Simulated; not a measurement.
Computed with an electronic-structure code on PBE0-D4/def2-TZVP structures; ΔE is electronic, products minus reactants. CBS: MP2 limit from def2 TZ/QZ plus the TZ coupled-cluster correction, frozen cores. DFT in def2-TZVPP. One conformer a species, not always the lowest.

`OB[Si](F)([SiH3])Cl` + `CCO` → `CCOBO` + `F[SiH]([SiH3])Cl`  (cleavage of the B–Si bond)

`OB[Si](F)([SiH3])Cl`:

Cartesian coordinates in Å:
```
O -0.778 -1.690 1.275
B 0.003 -1.790 0.181
Si 0.650 -0.059 -0.652
F 0.645 -0.199 -2.251
Si -0.436 1.936 -0.070
Cl 2.627 0.125 -0.072
H -1.029 -2.536 1.658
H 0.319 -2.868 -0.250
H 0.219 3.085 -0.749
H -0.353 2.117 1.403
H -1.867 1.879 -0.472
```

`CCO`:

Cartesian coordinates in Å:
```
C -0.905 0.039 -0.115
C 0.492 -0.211 0.410
O 1.479 -0.144 -0.599
H -1.645 -0.069 0.682
H -1.148 -0.667 -0.912
H -0.999 1.053 -0.517
H 0.565 -1.219 0.824
H 0.720 0.490 1.226
H 1.441 0.728 -0.999
```

`CCOBO`:

```xyz
12

C     0.250   -1.709    0.094
C     0.809   -0.318    0.270
O    -0.237    0.617    0.473
B    -0.539    1.560   -0.452
O    -1.563    2.420   -0.225
H     1.062   -2.433   -0.008
H    -0.357   -1.992    0.955
H    -0.374   -1.766   -0.801
H     1.405   -0.025   -0.601
H     1.458   -0.274    1.150
H     0.076    1.662   -1.476
H    -1.991    2.256    0.621
```

`F[SiH]([SiH3])Cl`:

Z-matrix (Å, degrees):
```
Si
Si 1 2.339
Cl 1 2.049 2 109.0
F 1 1.597 2 109.8 3 118.0
H 1 1.481 2 115.4 3 -120.7
H 2 1.486 1 108.3 3 61.6
H 2 1.485 1 109.2 3 -58.0
H 2 1.487 1 110.0 3 -178.7
```

CCSD(T)/CBS gives -163.2 kJ/mol.

(1) Another level gave -169.3 kJ/mol. Which?
A. PBE-D4/def2-TZVPP
B. B2PLYP/def2-TZVPP
C. ωB97X-V/def2-TZVPP
D. PBE0-D4/def2-TZVPP

Largest T1 diagnostic among the species: 0.013.

Answers

(1) B. B2PLYP -169.3, PBE0-D4 -155.3, ωB97X-V -162.0, PBE-D4 -149.7 kJ/mol.

In def2-TZVPP, CCSD(T) changes the Hartree–Fock value by +16.4 kJ/mol (the triples alone add +1.8 kJ/mol) and MP2 changes it by +11.2 kJ/mol. From PBE to PBE0 (25 % exact exchange), in def2-TZVPP and without D4, ΔE moves by −5.5 kJ/mol. The D4 term adds +4.1 kJ/mol with B3LYP and +2.4 kJ/mol with PBE0; it sums over pairs of atoms, weighted by their polarisabilities, and B3LYP, whose exchange is more repulsive, gets the larger term.

B3LYP here is the variant with VWN-RPA as its local correlation; programs differ in this.

CCSD(T)/CBS has its own doubt, a few kJ/mol and more with outer-core shells, so smaller differences from it don't rank the levels.

Wall-clock times of runs on species here (8 to 12 atoms): PBE-D4/def2-TZVPP single point (4 runs), 2.1 to 3.5 s each on 2 to 4 threads; PBE0-D4/def2-TZVPP single point (4 runs), 2.2 to 4.7 s each on 2 to 4 threads; wB97X-V/def2-TZVPP single point (4 runs), 5.5 to 12 s each on 2 to 4 threads; PBE0-D4/def2-TZVP relaxation (4 runs), 14 to 77 s each on 2 to 4 threads; PBE0-D4/def2-TZVP vibrational analysis (2 runs), 63 s to 2.4 min each on 2 threads; CCSD(T)/def2-TZVPP single point (4 runs), 30 s to 5.8 min each on 2 to 4 threads. They ran on Arm Neoverse V1 or Arm Neoverse V2 (where recorded). Some hosts were shared, and the program was a development build.
